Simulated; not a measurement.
C2H6AlSi, SMILES `C=[CH][Al-][SiH3]` (charge -1, multiplicity 1).

Cartesian coordinates (Å):
SMILES: [CH]([Al-][SiH3])=C
```xyz
10

C      2.2996     0.1335     0.2280
C      1.1213    -0.3425    -0.2020
Al    -0.0303    -1.6827     0.8059
Si    -2.0664    -0.0515     0.6587
H      2.7459    -0.2115     1.1611
H      2.8792     0.8921    -0.3011
H      0.7817     0.0736    -1.1586
H     -1.9673     1.0735     1.6659
H     -2.3168     0.7071    -0.6290
H     -3.4470    -0.5914     0.9559
```
Charge -1, spin multiplicity 1.

### Question
Give the natural occupations of the active orbitals, the CASSCF energy and the corrected energy for frozen-core SC-NEVPT2@CASSCF(2e,2o)/aug-cc-pVTZ // B3LYP-D3(BJ)/def2-TZVPD run with an electronic-structure code.

### Answer

The natural occupations comes out as 1.92, 0.08 and the CASSCF energy is -610.1052 Ha. The corrected energy is -610.6317 Ha.
